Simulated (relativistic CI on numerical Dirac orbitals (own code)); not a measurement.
Radial Dirac CI calculation of Bk XII: levels, rates and radial parameters.

Command:

```sh
python run_levels.py task.json out
```

Input:

```
atom Bk  Z=97  charge=11  electrons=86
nucleus A=247  rms_radius_fm=5.8153
hamiltonian dirac-coulomb  breit=on  qed=on  c_scale=1
orbitals kli  potential=per-configuration
slater_scale 1
correlation none
mixing on
configurations
  [Xe] 4f14 5d10 5f4 6s2 6p2
  [Xe] 4f14 5d10 5f2 6s2 6p4
  [Xe] 4f14 5d10 5f6 6s2
  [Xe] 4f14 5d10 5f5 6s2 6p
  [Xe] 4f14 5d10 5f3 6s2 6p3
  [Xe] 4f14 5d10 5f4 6s 6p3
  [Xe] 4f14 5d10 5f3 6s 6p4
  [Xe] 4f14 5d10 5f2 6s2 6p3 6d
  [Xe] 4f14 5d10 5f4 6p4
  [Xe] 4f14 5d10 5f2 6s2 6p3 7s
  [Xe] 4f14 5d10 5f2 6s2 6p3 7p
  [Xe] 4f14 5d10 5f5 6s2 7p
end
```

Hardware: one thread of Neoverse-V2, on a shared host. Rates were computed among at most 500 levels.

(1) How large is the problem, and how long does it take?

Results:

(1) 15544 determinants at the lowest M give 15544 levels; 107 SCF iterations in all; about 34 s of CPU and 0.83 GiB at the peak.
